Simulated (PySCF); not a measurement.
# Deuteron quadrupole couplings in `BN([SiH3])[SiH2]Br`

Species: BBrH₇NSi₂.
Numbering: `[BH2:1][N:2]([SiH3:3])[SiH2:4][Br:5]` (hydrogens: H6, H7 on B1; H8, H9, H10 on Si3; H11, H12 on Si4)

Structure used (PBE0-D3(BJ)/def2-SVP), in Å, numbered top down from 1:
```xyz
12
BBrH7NSi2 angstrom
B     -0.0294    1.6909   -0.2055
N      0.0241    0.2768   -0.1163
Si     1.5554   -0.5551    0.2503
Si    -1.4654   -0.6405   -0.2840
Br    -2.1635   -1.3122    1.7220
H     -1.0889    2.2372   -0.4193
H      0.9807    2.3435   -0.0715
H      2.6599    0.4369    0.1723
H      1.4880   -1.1618    1.6114
H      1.7566   -1.6492   -0.7457
H     -1.1970   -1.8743   -1.0717
H     -2.5182    0.2064   -0.8940
```

Level: PBE0/pcSseg-1 (PySCF, non-relativistic); Q(2H) = 0.00286 b; rigid geometry, the same for H and D, with no vibrational averaging.

Q: What are Vzz, η and χzz (234.96 MHz × Q × Vzz) at all hydrogens?

A: 
```
atom  bonded to  bond length (Å)  Vzz (au)     η  χzz (kHz)
  H6         B1            1.211    0.1958  0.03        132
  H7         B1            1.210    0.1973  0.04        133
  H8        Si3            1.487    0.1419  0.04         95
  H9        Si3            1.492    0.1387  0.03         93
 H10        Si3            1.493    0.1381  0.05         93
 H11        Si4            1.488    0.1390  0.03         93
 H12        Si4            1.482    0.1424  0.02         96
```

Q: Average by the element that carries the hydrogen.

A: on B: 132 kHz over 2 positions, mean bond length 1.211 Å; on Si: 94 kHz over 5 positions, mean bond length 1.488 Å.

Q: How does χzz go with the bond length over the 5 Si–H bonds?

A: A straight-line fit has a slope of -2.9 kHz for each 0.01 Å, with a correlation coefficient of -0.91, over lengths from 1.482 to 1.493 Å. The longer bonds have the smaller couplings here.

Isolated species at its PBE0-D3(BJ)/def2-SVP geometry (one conformer only). The calculation is non-relativistic, for bromine too. These gradients aren't converged with respect to the basis.

Cost: the PBE0/pcSseg-1 NMR shielding run behind this (12 atoms in its input) took 23 s of wall time on one thread (processor not recorded).
